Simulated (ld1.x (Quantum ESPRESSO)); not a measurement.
How hard is this Zr TM semilocal potential?

| Property | Result |
| --- | --- |
| Element | Zr (Z = 40) |
| Generator | ld1.x (Quantum ESPRESSO) 7.5 |
| Type | norm-conserving Troullier–Martins (semilocal form) |
| Functional | PBE |
| Relativity | scalar-relativistic |
| Frozen core | [Ar] 3d10 |
| Valence charge | 12 |
| Reference configuration | 4s2 4p6 4d3 5s1 5p0 |
| Partial waves | 4s (bound): rc 1.15 bohr; 4p (bound): rc 1.50 bohr; 4d (bound): rc 1.90 bohr |
| Local potential | the d channel |
| Core correction | Bessel-smoothed model core inside 1.15 bohr |

Occupied shells without a wave of their own: 5s. They enter only through the test configuration that unscreens the potential, and ld1.x also counts them in the model core charge.

The pseudo-atom Hamiltonian at the reference potential is diagonalised in spherical Bessel functions j_l(qr) that vanish at 20 bohr, with q² up to the cutoff. All-electron valence levels (Ry): 4s -3.8529, 5s -0.2824, 4p -2.2425, 5p -0.0864, 4d -0.1715.

**Question.** How do the lowest levels (Ry) of each channel move with the cutoff, and are there ghosts?

**Answer.**

```
cutoff (Ry)     s #1     s #2     p #1     p #2    p #3     d #1  Σ f·Δε (mRy)
          8  -3.1118  -0.2170  -1.9408  -0.0681  0.0518  -0.0297        3786.2
         18  -3.5929  -0.2553  -2.2129  -0.0858  0.0453  -0.1452         806.6
         40  -3.8248  -0.2827  -2.2384  -0.0868  0.0450  -0.1714          83.6
         60  -3.8360  -0.2834  -2.2417  -0.0870  0.0449  -0.1715          40.7
        110  -3.8520  -0.2851  -2.2425  -0.0870  0.0449  -0.1715           2.0
        180  -3.8529  -0.2851  -2.2425  -0.0870  0.0449  -0.1715           0.1
        400  -3.8529  -0.2851  -2.2425  -0.0870  0.0449  -0.1715           0.0
```

Result: no extra level below or beside the all-electron valence levels (s, p, d tested); the semilocal form is local in each channel, so this says nothing of the separable form that plane-wave codes build from it; 10 mRy is reached at 90 Ry and 1 mRy at 140 Ry.

ld1.x takes every shell without a wave as core, so the model core holds the 5s electrons as well and exchange and correlation see them twice. This cancels in the reference configuration, but the file is broken for other ones, and its errors say nothing about a proper core correction. Its largest configuration-test error is -337 meV.

Run time: the calculation behind this took 2.9 s on one thread (processor not recorded).
